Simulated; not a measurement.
Results of a calculation; reference values are marked as such.
All-electron atom: the radon ion Rn73+ in [Ne] 3s2 3p1 (the NIST ground configuration).

Level of theory: Dirac Kohn-Sham, PBE, spin-unpolarised, spherical densities, finite nucleus; open shells fill j = l - 1/2 first; Fermi nuclear charge, rms radius 5.6915 fm (a radial shooting solver on a logarithmic mesh with Libxc functionals).

Energy parts (hartree):
part                       energy
total                 -16654.2801
kinetic                20706.7063
electron-nucleus      -38438.3906
Hartree                 1263.9503
exchange-correlation    -186.5460

Orbitals (lengths in bohr, moments of r in powers of bohr; <r^-3> diverges for s and p1/2):
| orbital | occ. | eigenvalue (hartree) | <r^-3> | small-component weight |
|---|---|---|---|---|
| 1s1/2 | 2 | -3865.283 | - | 1.09e-01 |
| 2s1/2 | 2 | -896.1028 | - | 2.59e-02 |
| 2p1/2 | 2 | -875.0003 | - | 2.59e-02 |
| 2p3/2 | 4 | -771.1584 | 28560 | 2.26e-02 |
| 3s1/2 | 2 | -364.9450 | - | 1.03e-02 |
| 3p1/2 | 1 | -357.3528 | - | 1.02e-02 |
| 3p3/2 | 0 | -329.0270 | 8423 | 9.33e-03 |

The highest occupied level is 3p1/2 at -9724.1 eV. For comparison, the ionisation energy in NIST's Atomic Spectra Database is 9780 eV (theoretical). In exact Kohn-Sham theory the highest level is minus the ionisation energy, but local and semilocal functionals leave it too shallow, through self-interaction and a potential that decays too fast; potentials with the right tail come closer. The electron density at the nucleus is 3.751e+06 e/bohr^3. The density falls to 0.001 e/bohr^3 at r = 0.45 bohr.

Beside tabulated values, note that spin-unpolarised runs miss the spin-polarisation part of the exchange energy of open shells.

Timing: the calculation behind this needed 0.05 s of wall time on one thread (processor not recorded).
